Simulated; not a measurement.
Results of a calculation; reference values are marked as such.
Kinetic energies: the exact non-interacting value of the Kohn-Sham orbitals and orbital-free approximations, as 100 (|E| - |E exact|)/|E exact|, negative where the magnitude is too small. Species: Og [Rn] 5f14 6d10 7s2 7p6; Zn [Ar] 3d10 4s2; Mg [Ne] 3s2; Rb [Kr] 5s1; Si4+ [Ne]. Level of theory: non-relativistic Kohn-Sham, exchange-only LDA, spin-polarised, spherical densities, point nucleus (a radial shooting solver on a logarithmic mesh with Libxc functionals). Every spin shell is full or empty, so the densities are truly spherical. Functionals are evaluated on that one density, not self-consistently.

exact (hartree): Og 46303.5; Zn 1773.91; Mg 198.249; Rb 2932.98; Si4+ 283.532
Thomas-Fermi: Og -4.08; Zn -6.36; Mg -7.96; Rb -5.82; Si4+ -7.52
von Weizsacker: Og -68.96; Zn -50.71; Mg -33.87; Rb -54.12; Si4+ -35.88
TF + vW: Og +26.96; Zn +42.93; Mg +58.17; Rb +40.06; Si4+ +56.60
TF + vW/9: Og -0.63; Zn -0.89; Mg -0.61; Rb -0.72; Si4+ -0.39
TF + vW/5: Og +2.13; Zn +3.49; Mg +5.27; Rb +3.36; Si4+ +5.30
revAPBEK: Og +0.15; Zn +0.21; Mg +0.59; Rb +0.32; Si4+ +0.75
Perdew 92: Og -0.62; Zn -0.88; Mg -0.60; Rb -0.71; Si4+ -0.38
Thakkar: Og -0.89; Zn -0.57; Mg -0.08; Rb -0.49; Si4+ +0.07
Pearson: Og -0.74; Zn -1.30; Mg -2.02; Rb -1.05; Si4+ -1.68
LKT: Og +13.74; Zn +23.28; Mg +33.95; Rb +21.51; Si4+ +33.02
PG1: Og +10.67; Zn +18.42; Mg +27.70; Rb +16.98; Si4+ +26.99
DePristo-Kress: Og -0.22; Zn -0.21; Mg -0.15; Rb -0.08; Si4+ +0.20
Ernzerhof: Og -0.46; Zn -0.51; Mg +0.14; Rb -0.39; Si4+ +0.43

Time and hardware: 5 timed runs behind this needed 0.1 to 0.39 s of wall time each (median 0.19 s), on one thread (processor not recorded).
